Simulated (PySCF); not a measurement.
H₃NSSe. Atoms are numbered in the order given.

```xyz
6

Se     0.5948     0.1053     0.1616
N      0.4302    -1.7359     0.1165
H      0.5805    -2.1503     1.0261
H      1.0281    -2.1516    -0.5845
S     -1.4271     0.7568    -0.4686
H     -2.0098     0.7637     0.7452
```

Coordinates come from a B3LYP-D3(BJ)/def2-TZVP optimisation. Other conformers were not sampled.

These are PySCF with r2SCAN/def2-TZVPD values and carry that method's errors.

Mulliken values depend strongly on the basis, most of all with diffuse functions as here. ESP charges are fitted to the potential on shells at 1.4 to 2.0 van der Waals radii. Atomic charges (e):

```tsv
atom	ESP fit	meta-Löwdin	IAO	Mulliken
Se1	___	0.21	0.24	0.03
N2	-0.72	-0.61	-0.73	-0.40
H3	___	0.24	0.28	0.24
H4	___	0.24	0.28	0.24
S5	___	-0.17	-0.17	-0.33
H6	0.16	0.10	0.10	0.22
```

Q: Fill in the missing entries. (The exact figures need the calculation; the answer reports its results.)

A: 
- Se1, ESP fit: 0.03
- H3, ESP fit: 0.34
- H4, ESP fit: 0.37
- S5, ESP fit: -0.17
